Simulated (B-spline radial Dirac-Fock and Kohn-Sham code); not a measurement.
**M5 electron-impact ionisation of neutral atoms, Re to Cf**

The computed values come from a radial finite-basis atomic code: the relativistic binary-encounter-Bethe (RBEB) model with Dirac-Fock orbital kinetic energies; direct ionisation only. It is a semi-empirical estimate, with tabulated edges as binding energies. Cross sections in barn.

| Z | element | 2 keV | 5 keV | 10 keV | 20 keV | 30 keV |
| --- | --- | --- | --- | --- | --- | --- |
| 75 | Re | 734 | 13200 | 16400 | 14700 | 12600 |
| 76 | Os | 218 | 11900 | 15200 | 13700 | 11900 |
| 77 | Ir | – | 10600 | 14000 | 12900 | 11200 |
| 78 | Pt | – | 9530 | 12900 | 12100 | 10500 |
| 79 | Au | – | 8520 | 12000 | 11300 | 9910 |
| 80 | Hg | – | 7590 | 11000 | 10600 | 9320 |
| 81 | Tl | – | 6730 | 10100 | 9880 | 8760 |
| 82 | Pb | – | 5960 | 9330 | 9240 | 8240 |
| 83 | Bi | – | 5270 | 8600 | 8650 | 7770 |
| 84 | Po | – | 4630 | 7900 | 8080 | 7300 |
| 85 | At | – | 4060 | 7260 | 7560 | 6870 |
| 86 | Rn | – | 3550 | 6680 | 7080 | 6470 |
| 87 | Fr | – | 3090 | 6140 | 6630 | 6100 |
| 88 | Ra | – | 2700 | 5670 | 6230 | 5760 |
| 89 | Ac | – | 2320 | 5200 | 5830 | 5430 |
| 90 | Th | – | 2000 | 4790 | 5470 | 5130 |
| 91 | Pa | – | 1720 | 4420 | 5140 | 4850 |
| 92 | U | – | 1470 | 4080 | 4840 | 4600 |
| 93 | Np | – | 1250 | 3770 | 4560 | 4360 |
| 94 | Pu | – | 1060 | 3490 | 4300 | 4140 |
| 95 | Am | – | 881 | 3220 | 4060 | 3930 |
| 96 | Cm | – | 722 | 2970 | 3820 | 3730 |
| 97 | Bk | – | 584 | 2740 | 3610 | 3540 |
| 98 | Cf | – | 462 | 2530 | 3400 | 3360 |
